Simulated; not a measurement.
Reactions of `F[SiH2]O[SiH2]F`.

Calculated with an electronic-structure code (gas phase, PBE0-D4/def2-TZVP geometries, no zero-point term in ΔE). CCSD(T)/CBS adds triple-zeta CCSD(T) − MP2 to the extrapolated MP2 energy (def2 sets, frozen cores). This one scheme is used for every species. DFT in def2-TZVPP. B3LYP here is the variant with VWN-RPA as its local correlation; programs differ in this. Elements past krypton have def2 core potentials. For Ge, Sn outer-core shells are correlated without core-valence functions, which leaves a few kJ/mol of doubt a bond. Scalar relativity is left out up to krypton. One conformer a species, not always the lowest.

```tsv
reaction	CCSD(T)/CBS(def2) (kJ/mol)
`F[SiH2]O[SiH2]F` → `F[SiH](F)O[SiH3]`	?
`F[SiH2]O[SiH2]F` + `BO[SiH2]C` → `C[SiH2]O[SiH2]F` + `BO[SiH2]F`	3
`F[SiH2]O[SiH2]F` + `OC1BC1` → `OC1([SiH2]F)BC1` + `O[SiH2]F`	116
`F[SiH2]O[SiH2]F` + `CN[SiH2]F` → `CN([SiH2]F)[SiH2]F` + `O[SiH2]F`	?
`F[SiH2]O[SiH2]F` + `CN[SiH2]O` → `CN([SiH2]O)[SiH2]F` + `O[SiH2]F`	47
`F[SiH2]O[SiH2]F` + `O[SiH2]O` → `O[SiH2]O[SiH2]F` + `O[SiH2]F`	?
`F[SiH2]O[SiH2]F` + H–F → `F[SiH2]F` + `O[SiH2]F`	-21
`F[SiH2]O[SiH2]F` + `C[NH][GeH3]` → `C[N]([GeH3])[SiH2]F` + `O[SiH2]F`	42
`F[SiH2]O[SiH2]F` + `[CH3][SnH2][F]` → `[CH3][SnH]([F])[SiH2]F` + `O[SiH2]F`	114
`F[SiH2]O[SiH2]F` + `CO[SiH](O)F` → `CO[SiH](F)O[SiH2]F` + `O[SiH2]F`	-1
```

Q: Fill in the missing values. (Best estimate.)

A: The calculation gave: `F[SiH2]O[SiH2]F` → `F[SiH](F)O[SiH3]`: -10.1 kJ/mol; `F[SiH2]O[SiH2]F` + `CN[SiH2]F` → `CN([SiH2]F)[SiH2]F` + `O[SiH2]F`: +54.4 kJ/mol; `F[SiH2]O[SiH2]F` + `O[SiH2]O` → `O[SiH2]O[SiH2]F` + `O[SiH2]F`: -0.3 kJ/mol.

Largest T1 diagnostic: 0.013, for `[CH3][SnH]([F])[SiH2]F`.

Wall times of runs on species here (2 to 14 atoms): PBE0-D4/def2-TZVPP single point (22 runs), 0.15 to 11 s each on 2 to 4 threads, plus one NVIDIA H100 GPU for 4 of the runs; PBE0-D4/def2-TZVP vibrational analysis (18 runs), 1.2 s to 4.7 min each on 2 to 4 threads, plus one NVIDIA H100 GPU for 2 of the runs. They ran on various AMD EPYC, Arm Neoverse and Intel Xeon processors (where recorded). Some hosts and some GPUs were shared with other jobs. The program was a development build.
